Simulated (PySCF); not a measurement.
Adiabatic electron affinity: calculation against experiment

Level of theory: ωB97X-D3(BJ)/ma-def2-TZVP single points in PySCF, grid level 2; every species was optimised with PBE0-D3(BJ)/ma-def2-SVP. ωB97X-D3(BJ) is ωB97X-V with D3(BJ) in place of VV10. Zero-point energies come from unscaled PBE0-D3(BJ)/ma-def2-SVP harmonic frequencies.

```tsv
molecule	computed / eV	measured / eV	difference
methyl radical, [CH3] (CH3•, doublet)	0.04	0.08	-0.04
sulfur hexafluoride, F[S@OH5](F)(F)(F)(F)F (F6S)	1.47	1.03	0.44
cyanoethyl, C[CH]C#N (C3H4N•, doublet)	1.25	1.77	-0.52
hse(.), [SeH] (SeH•, doublet)	2.33	2.21	0.11
C=C(Cl)C#N (C3H2ClN)	0.48	4.50	-4.02
```

Measured values: NIST Chemistry WebBook, evaluated or the median of agreeing entries. Mean signed difference -0.81 eV, mean absolute 1.03 eV, over these rows.

cyanoethyl, 2-chloroacrylonitrile: the gap is larger than usual, and may come from another state, site, conformer or species, from an onset or band maximum that doesn't mark the energy named, from the functional or basis, or from an outlying measurement.

Notes. hse(.): spin-orbit coupling, left out here, can shift the measured value by tenths of an eV.

The electron affinity listed for SF6 is that of Troe and co-workers (2012, ± 0.05 eV); other determinations in the same table scatter widely, 0.54 eV by laser photodetachment (1982) among them.

The table notes that the anion measured for 2-chloroacrylonitrile is probably a complex of chloride with the rest, so its 4.50 eV isn't the affinity of the intact molecule.

**Question.** What do calculation and experiment give for `[O][O]` (O2, triplet)?

**Answer.** Computed 0.43 eV, measured 0.44 eV.

Differences come from unrounded values, so a last digit can differ from that of the printed terms.

Cost: 6 timed runs behind this (inputs of 2 to 8 atoms) took 14 s to 75 min of wall time each (median 1.8 min), on one thread of various AMD EPYC, Arm Neoverse and Intel Xeon processors. The hosts were shared with other jobs.
